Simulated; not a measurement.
Species: the radium ion Ra3.25+. Configuration: [Hg] 6p(up 3, down 1.75) (fractional occupations, a model configuration). Calculated with a radial shooting solver on a logarithmic mesh with Libxc functionals: scalar-relativistic Kohn-Sham, r2SCAN, spin-polarised, spherical densities, finite nucleus; meta-GGA in the generalised Kohn-Sham scheme; Fermi nuclear charge, rms radius 5.7211 fm. Some entries of the table are withheld. Estimate them.

| orbital | occ. | eigenvalue (eV) | <1/r> (bohr^-1) | r(max) (bohr) |
|---|---|---|---|---|
| 1s up | 1 | -104270.0 | 113.5 | 0.008783 |
| 1s down | 1 | -104269.9 | 113.5 | 0.008783 |
| 2s up | 1 | -19220.29 | 26.74 | 0.05164 |
| 2s down | 1 | -19220.28 | 26.74 | 0.05164 |
| 2p up | 3 | -16203.48 | 22.83 | 0.04363 |
| 2p down | 3 | -16203.44 | 22.83 | 0.04363 |
| 3s up | 1 | -4802.504 | 9.898 | 0.1458 |
| 3s down | 1 | -4802.481 | 9.898 | 0.1458 |
| 3p up | 3 | -3951.657 | 8.782 | 0.1475 |
| 3p down | 3 | -3951.627 | 8.782 | 0.1475 |
| 3d up | 5 | -3159.162 | 8.179 | 0.1205 |
| 3d down | 5 | -3159.130 | 8.179 | 0.1205 |
| 4s up | 1 | -1207.429 | 4.292 | 0.3259 |
| 4s down | 1 | -1207.369 | 4.292 | 0.3259 |
| 4p up | 3 | -927.9338 | 3.819 | 0.3460 |
| 4p down | 3 | -927.8741 | 3.819 | 0.3460 |
| 4d up | 5 | -627.3735 | 3.444 | 0.3501 |
| 4d down | 5 | -627.3053 | 3.445 | 0.3501 |
| 4f up | 7 | -303.0978 | 3.085 | 0.3087 |
| 4f down | 7 | -303.0224 | 3.085 | 0.3087 |
| 5s up | 1 | -273.9893 | 1.883 | 0.6897 |
| 5s down | 1 | -273.8223 | 1.883 | 0.6898 |
| 5p up | 3 | -190.5930 | 1.631 | 0.7649 |
| 5p down | 3 | -190.4818 | 1.631 | 0.7651 |
| 5d up | 5 | -98.1278 | 1.324 | 0.8794 |
| 5d down | 5 | -97.9411 | 1.327 | 0.8794 |
| 6s up | 1 | -62.5555 | 0.7890 | (1) |
| 6s down | 1 | -61.3339 | 0.7940 | (2) |
| 6p up | 3 | (3) | 0.6485 | 1.794 |
| 6p down | 1.75 | (4) | 0.6481 | 1.791 |

Answer. 
(1) 6s up r(max) (bohr): 1.515
(2) 6s down r(max) (bohr): 1.510
(3) 6p up eigenvalue (eV): -42.7073
(4) 6p down eigenvalue (eV): -41.3569

The calculation behind this needed 0.2 s of wall time on one thread (processor not recorded).
